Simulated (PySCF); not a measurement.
isocyanic acid (CHNO), singlet, geometry from GFN2-xTB; HF/pcseg-1 run with PySCF.

This input is right and runs as meant.

PySCF was given this input:
```python
from pyscf import gto, scf

mol = gto.Mole()
mol.atom = '''
    N    -1.09019945    0.19550444    0.26322046
    C     0.04813358   -0.04939770    0.01378604
    O     1.14545157   -0.10550804   -0.33882666
    H    -1.82101787   -0.22808056    0.78535375
'''
mol.basis = 'pcseg-1'
mol.verbose = 4
mol.build()

mf = scf.RHF(mol)
mf.kernel()
mf.analyze()
```

It converges to -167.71999 Eh.

Edit:
```diff
-    H    -1.82101787   -0.22808056    0.78535375
+H    -1.30944498    0.06842894    0.41986045
 '''
```

What happens when this is run?

Atom 4 was placed far too close to atom 1. The run ends without an error, but with the wrong result: -163.97046 Eh against -167.71999 Eh for the correct input (3.75 Eh). Signs: nuclear repulsion 69.68 Eh in place of 60.00 Eh.

Edit:
```diff
 mol.basis = 'pcseg-1'
+mol.spin = 1
 mol.build()
```

What does the program do after this edit?

spin was given the multiplicity 2S+1, but PySCF reads 2S. The program stops before any SCF cycle: `RuntimeError: Electron number 22 and spin 1 are not consistent`.

Edit:
```diff
-    O     1.14545157   -0.10550804   -0.33882666
+O     1,14545157   -0.10550804   -0.33882666
```

Predict the outcome of the edited job.

A coordinate of atom 3 has a decimal comma. The run ends without an error, but with the wrong result: -167.46733 Eh against -167.71999 Eh for the correct input (158.5 kcal/mol). Signs: nuclear repulsion 23.96 Eh in place of 60.00 Eh.

Edit:
```diff
-    O     1.14545157   -0.10550804   -0.33882666
+0     1.14545157   -0.10550804   -0.33882666
```

What happens when this is run?

The element symbol of atom 3 was typed as 0. The program stops before any SCF cycle: `pyscf.lib.exceptions.BasisNotFoundError: Basis set not found for X in pcseg-1`.
